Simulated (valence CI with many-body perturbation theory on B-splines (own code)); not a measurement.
Values are calculated unless marked as measured or tabulated.
**Ladder of approximations for Cm⁷⁴⁺**

Method: configuration interaction combined with many-body perturbation theory (CI+MBPT): four valence electrons over a frozen Dirac-Fock core [Ar], a basis of 9 s, 9 p, 10 d, 8 f, 5 g, 3 h, 1 i functions for each j, with the one-electron correlation potential Σ1, the two-electron term Σ2, the three-electron term Σ3, Breit, model QED; selected CI, second order for the rest (own B-spline code, finite nucleus).

No measured spectrum was set against this ion. As an estimate, large intervals hold to a few tenths of a per cent, small ones and those within an open d or f shell to about a per cent. The list stops below the first excitations out of the core. Only levels of the ground parity were solved; by the run's estimate the other parity begins above the list, which can be wrong where configurations are misplaced.

Each rung adds one term. CI alone is the Dirac-Coulomb CI over the frozen core; QED comes last and gives the full result, which names the levels. Energies are above (3d3/2^4) J=0 on the same rung, in cm⁻¹.

Levels are named by their leading jj configuration (3d3/2^4 stands for four electrons in 3d with j = 3/2), which in mixed levels can hold well under half, so a name can repeat and another be missing.

```
              Level  CI alone     + Σ1     + Σ2     + Σ3  + Breit     Full
(3d3/2^3 3d5/2) J=1   1919100  1923850  1930970  1932230  1893300  1898090
(3d3/2^3 3d5/2) J=4   2070250  2075030  2082250  2082190  2010010  2014810
(3d3/2^3 3d5/2) J=2   2115290  2120110  2123980  2125520  2072290  2077110
(3d3/2^3 3d5/2) J=3   2149730  2154560  2158880  2159510  2104190  2108990
```

Problem. How does the ionisation energy move along the ladder, and which term matters most?

Solution. CI alone 9627.5, + Σ1 9630.4, + Σ2 9639.8, + Σ3 9640.0, + Breit 9626.8, + QED 9627.4 eV. The largest step is Breit, -13.2 eV. NIST lists 9630 ± 90 eV (theoretical).

Cost: the run behind this took 79 s of wall time on one thread of Intel Xeon Platinum 8259CL (Skylake/Cascade Lake). The host was shared, so the time is rough.
